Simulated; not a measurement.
Reactions of `[NH2][SnH]([OH])[Cl]`.

Isolated molecules relaxed with PBE0-D4/def2-TZVP; ΔE leaves out vibrations. CCSD(T)/CBS adds triple-zeta CCSD(T) − MP2 to the extrapolated MP2 energy (def2 sets, frozen cores). This one scheme is used for every species. DFT in def2-TZVPP. def2 core potentials past Kr. For Sn outer-core shells are correlated without core-valence functions, which leaves a few kJ/mol of doubt a bond. Scalar relativity is left out up to krypton. Each species was taken in one conformer, which may not be the lowest.

```tsv
reaction	CCSD(T)/CBS(def2) (kJ/mol)
`[NH2][SnH]([OH])[Cl]` + `[F][Zn][CH2]S` → `[NH2][SnH]([OH])[SH]` + `[F][Zn][CH2]Cl`	50
`[NH2][SnH]([OH])[Cl]` + H₂ → `[NH2][SnH2][Cl]` + H₂O	9
`[NH2][SnH]([OH])[Cl]` → HCl + `[NH2][Sn][OH]`	65
`[NH2][SnH]([OH])[Cl]` + `CC(C)=O` → `[CH3][SnH]([NH2])[OH]` + `CC(=O)Cl`	?
`[NH2][SnH]([OH])[Cl]` → NH₃ + `[OH][Sn][Cl]`	-31
```

Task: Fill in the missing values. (Estimate.)

Result: The calculation gave: `[NH2][SnH]([OH])[Cl]` + `CC(C)=O` → `[CH3][SnH]([NH2])[OH]` + `CC(=O)Cl`: +106.6 kJ/mol.

Largest T1 diagnostic: 0.017, for `[NH2][Sn][OH]`.

Wall-clock times of runs on species here (2 to 11 atoms): PBE0-D4/def2-TZVPP single point (14 runs), 0.05 to 3.1 s each; PBE0-D4/def2-TZVP vibrational analysis (12 runs), 0.15 s to 2.3 min each. They ran on 2 to 4 threads of various AMD EPYC and Arm Neoverse processors (where recorded). Some hosts were shared, and the program was a development build.
